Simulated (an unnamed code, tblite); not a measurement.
Cost and result up the ladder for Ga(NCMe)H3 (C₂H₆GaN) (10 atoms). The state is a singlet with charge 0. Geometry: r2SCAN-D4/def2-SVP.

```xyz
10

Ga   -1.8891   -1.4407   -0.7080
N    -0.2707   -0.2108   -0.0968
C     0.6105    0.4639    0.2318
C     1.7127    1.3068    0.6413
H     2.4477    0.7143    1.2064
H     1.3433    2.1233    1.2795
H     2.2037    1.7376   -0.2440
H    -2.6983   -0.3491   -1.5000
H    -2.4000   -1.8522    0.7214
H    -1.0598   -2.4931   -1.5315
```

The unnamed code on 4 threads of AMD EPYC 7B13 on a shared host; xTB runs through tblite. Times are rough, summed over both states, and most runs start from the orbitals of an earlier one. No level here is sound enough to serve as a yardstick. The other state is a triplet.

The xTB rows come from tblite. HOMO above LUMO, or a gap near zero within one spin, warns that the state may not be the lowest or that an electron is smeared out.

xTB has no spin-polarisation term.

```tsv
level	functions	vertical triplet (eV)	remarks
r2SCAN-D4/def2-TZVP (with forces)	177	5.76	–
PBE-D4/def2-TZVP	177	5.69	gap within one spin near zero (triplet)
GFN1-xTB	33	5.71	–
GFN2-xTB	27	5.10	–
```

Estimate how long each takes.

PBE-D4/def2-TZVP 5.5 s; r2SCAN-D4/def2-TZVP (with forces) 11 s. On shared hardware such times vary by a factor of up to 3.

Wall times with 10 atoms in the input: PBE-D4/def2-TZVP single point in the unnamed code (2 runs), 1.1 to 4.4 s each on 4 threads; r2SCAN-D4/def2-TZVP single point in the unnamed code (2 runs), 2.1 to 9 s each on 4 threads. They ran on AMD EPYC 7B13. The times give a sense of scale, and aren't a controlled comparison. The machines were shared, so the times are rough. The unnamed code was a development build.
